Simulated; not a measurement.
Reactions of C2H3ClSSi (`Cl[SiH2]C1=CS1`).

Program: an electronic-structure code. Geometries: PBE0-D4/def2-TZVP. ΔE: electronic, gas phase. CBS: MP2 limit from def2 TZ/QZ plus the TZ coupled-cluster correction, frozen cores. DFT in def2-TZVPP. B3LYP here is the variant with VWN-RPA as its local correlation; programs differ in this. Elements past krypton have def2 core potentials. For I outer-core shells are correlated without core-valence functions, which leaves a few kJ/mol of doubt a bond. Each species was taken in one conformer, which may not be the lowest.

```json
{"reaction": "`Cl[SiH2]C1=CS1` + `N[SiH]1[SiH2]S1` → `N[SiH2]C1=CS1` + `Cl[SiH]1[SiH2]S1`", "B3LYP-D4 (eV)": "0.02", "HF/CBS(def2) (eV)": "0.03", "PBE-D4 (eV)": "0.02", "CCSD/CBS(def2) (eV)": "0.03", "CCSD(T)/CBS(def2) (eV)": "0.02"}
{"reaction": "`Cl[SiH2]C1=CS1` + `FCNC[SiH3]` → `[SiH3]CN[SiH2]Cl` + `FCC1=CS1`", "B3LYP-D4 (eV)": "-0.29", "HF/CBS(def2) (eV)": "-0.32", "PBE-D4 (eV)": "-0.25", "CCSD/CBS(def2) (eV)": "-0.30", "CCSD(T)/CBS(def2) (eV)": "-0.27"}
{"reaction": "`Cl[SiH2]C1=CS1` + `[NH2][AlH][SiH2]O` → `[NH2][AlH][SiH2][SiH2]Cl` + `OC1=CS1`", "B3LYP-D4 (eV)": "1.58", "HF/CBS(def2) (eV)": "1.90", "PBE-D4 (eV)": "1.28", "CCSD/CBS(def2) (eV)": "1.75", "CCSD(T)/CBS(def2) (eV)": "1.72"}
{"reaction": "`Cl[SiH2]C1=CS1` + `F[Si](F)(Cl)O[SiH3]` → `F[Si](F)(Cl)[SiH2]Cl` + `[SiH3]OC1=CS1`", "B3LYP-D4 (eV)": "2.40", "HF/CBS(def2) (eV)": "2.88", "PBE-D4 (eV)": "2.07", "CCSD/CBS(def2) (eV)": "2.67", "CCSD(T)/CBS(def2) (eV)": "2.61"}
{"reaction": "`Cl[SiH2]C1=CS1` + `CC#C[SiH2]Cl` → `Cl[SiH2]C#C[SiH2]Cl` + `CC1=CS1`", "B3LYP-D4 (eV)": "0.02", "HF/CBS(def2) (eV)": "-0.03", "PBE-D4 (eV)": "0.03", "CCSD/CBS(def2) (eV)": "-0.02", "CCSD(T)/CBS(def2) (eV)": "-0.02"}
{"reaction": "`Cl[SiH2]C1=CS1` + `CC(F)I` → `FC(I)[SiH2]Cl` + `CC1=CS1`", "B3LYP-D4 (eV)": "0.39", "HF/CBS(def2) (eV)": "0.48", "PBE-D4 (eV)": "0.35", "CCSD/CBS(def2) (eV)": "0.42", "CCSD(T)/CBS(def2) (eV)": "0.42"}
```

Largest T1 diagnostic: 0.013, for `OC1=CS1`.

Wall times of runs on species here (6 to 13 atoms): PBE-D4/def2-TZVPP single point (18 runs), 1.9 to 5.5 s each; PBE0-D4/def2-TZVPP single point (18 runs), 2.1 to 7.5 s each; B3LYP-D4/def2-TZVPP single point (18 runs), 2.8 to 12 s each; PBE0-D4/def2-TZVP relaxation (18 runs), 20 to 69 s each; CCSD(T)/def2-TZVPP single point (18 runs), 29 s to 5.9 min each; PBE0-D4/def2-TZVP vibrational analysis (13 runs), 61 s to 6.8 min each. They ran on 2 to 4 threads of various Arm Neoverse and Intel Xeon processors (where recorded). Some hosts were shared with other jobs. The program was a development build.
